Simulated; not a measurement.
A nudged elastic band was laid between two geometries of BH5N2 + H2O (11 atoms, charge 0, multiplicity 1).

These are results of RKS PBE0-D4/6-31G*, not measurements.

```json
{
  "movable images": "5",
  "climbing image": "yes",
  "spring": "5.0 eV/Å²",
  "optimiser": "quadratic models (default)",
  "start path": "through a guess of the saddle point",
  "force threshold": "0.03 eV/Å",
  "iteration limit": "60",
  "end points": "relaxed"
}
```

Image 0:

```xyz
11
Properties=species:S:1:pos:R:3
B -0.022 -0.712 -0.396
H 0.046 -1.870 -0.081
N 1.153 0.043 -0.555
H 2.069 -0.344 -0.401
H 1.130 1.046 -0.680
N -1.313 -0.110 -0.555
H -2.133 -0.696 -0.562
H -1.428 0.710 -1.136
O -0.378 2.414 0.619
H -0.848 1.561 0.628
H 0.244 2.334 1.352
```

Image 6:

```xyz
11
Properties=species:S:1:pos:R:3
B -0.172 0.496 -0.702
H 0.350 0.585 3.368
N 1.109 0.157 -1.210
H 1.275 -0.591 -1.860
H 1.940 0.492 -0.751
N -1.366 -0.117 -1.193
H -1.359 -0.723 -1.998
H -2.284 0.249 -0.999
O -0.201 1.450 0.306
H -1.095 1.613 0.624
H 0.324 0.765 2.644
```

(1) What changes between the two ends?

(2) What energy profile does the band end with?

(3) What is the geometry of the highest image?

## Answers

(1) Bonds broken: B1–H2, O9–H11. Bonds formed: B1–O9, H2–H11. BH5N2 + H2O becomes BH5N2O + H2.

(2) It converged. The highest image is number 3 of 0 to 6, 1.77 eV above the first end and 2.42 eV above the last; the last end lies 0.65 eV below the first. Neighbouring images differ by up to 2.4 eV, so the band resolves the path poorly. A vibrational analysis at the climbing image gives one clearly imaginary mode, 1425i cm⁻¹: a first-order saddle point. The orbitals stay closed-shell, which can raise the energy where a bond breaks towards radicals; this wasn't checked here.

| image | path coordinate (Å) | energy (eV) | B1–H2 (Å) | O9–H11 (Å) | B1–O9 (Å) |
| --- | --- | --- | --- | --- | --- |
| 0 | 0.00 | 0.00 | 1.20 | 0.97 | 3.31 |
| 1 | 2.36 | 0.08 | 1.20 | 0.96 | 3.15 |
| 2 | 4.72 | 0.08 | 1.20 | 0.96 | 3.08 |
| 3 | 7.08 | 1.77 | 1.45 | 1.22 | 1.61 |
| 4 | 9.53 | -0.65 | 3.57 | 2.47 | 1.39 |
| 5 | 11.98 | -0.64 | 3.68 | 3.15 | 1.38 |
| 6 | 14.43 | -0.65 | 4.10 | 2.49 | 1.39 |

(3) 
```xyz
11
Properties=species:S:1:pos:R:3
B -0.058 0.372 -0.124
H -0.019 -0.421 1.093
N 1.149 0.421 -0.907
H 1.413 -0.416 -1.408
H 1.955 0.861 -0.487
N -1.340 0.048 -0.743
H -1.924 -0.655 -0.314
H -1.312 -0.075 -1.746
O -0.135 1.674 0.813
H -1.050 1.975 0.684
H -0.159 0.592 1.370
```

Time of the run: 7.2 min on 1 thread of Arm Neoverse V2 (shared host), peak memory 0.17 GiB.
